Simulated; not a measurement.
The nuclear charge of the hassium ion Hs+ is varied continuously with 107 electrons held in [Rn] 5f14 6d5 7s2. All-electron calculation, scalar-relativistic Kohn-Sham, PBE, spin-polarised, spherical densities, finite nucleus; open shells are filled with parallel spins first (spin-orbit coupling, left out, can overturn this in heavy ions); Fermi nuclear charge, rms radius 5.97 fm (estimated from 0.836 A^(1/3) + 0.57 fm). Program: a radial shooting solver on a logarithmic mesh with Libxc functionals. By the Hellmann-Feynman theorem dE/dZ = E(electron-nucleus)/Z, the electronic potential at the nucleus (averaged over a nucleus of fixed radius). The scalar-relativistic energy here is not variational (the density holds large components alone), so the two differ by a part that grows with Z.

\begin{tabular}{lrrrrr}
Z & E (hartree) & E(electron-nucleus)/Z (hartree) & HOMO & e(HOMO) (eV) & <r> HOMO (bohr) \\ \hline
107 & -41480.0481 & -1016.48 & 6d & -5.297 & 2.175 \\
107.1 & -41583.6606 & -1018.34 & 6d & -6.189 & 2.145 \\
107.2 & -41687.4668 & -1020.20 & 6d & -7.106 & 2.117 \\
107.3 & -41791.4670 & -1022.06 & 6d & -8.046 & 2.091 \\
107.4 & -41895.6617 & -1023.93 & 7s & -8.953 & 2.859 \\
107.5 & -42000.0511 & -1025.80 & 7s & -9.782 & 2.825 \\
107.6 & -42104.6356 & -1027.68 & 7s & -10.627 & 2.793 \\
107.7 & -42209.4155 & -1029.55 & 7s & -11.490 & 2.762 \\
107.8 & -42314.3913 & -1031.43 & 7s & -12.370 & 2.732 \\
107.9 & -42419.5632 & -1033.32 & 7s & -13.265 & 2.703 \\
108 & -42524.9317 & -1035.21 & 7s & -14.176 & 2.674 \\
108.1 & -42630.4971 & -1037.10 & 7s & -15.102 & 2.647 \\
108.2 & -42736.2598 & -1038.99 & 7s & -16.044 & 2.621 \\
108.3 & -42842.2202 & -1040.89 & 7s & -17.000 & 2.596 \\
108.4 & -42948.3787 & -1042.79 & 7s & -17.970 & 2.571 \\
108.5 & -43054.7357 & -1044.70 & 7s & -18.955 & 2.547 \\
108.6 & -43161.2916 & -1046.61 & 7s & -19.953 & 2.524 \\
108.7 & -43268.0467 & -1048.52 & 7s & -20.966 & 2.502 \\
108.8 & -43375.0014 & -1050.44 & 7s & -21.991 & 2.480 \\
108.9 & -43482.1563 & -1052.36 & 7s & -23.031 & 2.459 \\
109 & -43589.5116 & -1054.28 & 7s & -24.083 & 2.438 \\
\end{tabular}

The central difference of E at Z = 108 is -1054.670 hartree, to compare with the third column; the second derivative is -19.7 hartree.

Cost: 21 timed runs behind this took 0.59 to 0.91 s of wall time each (median 0.82 s), on one thread (processor not recorded).
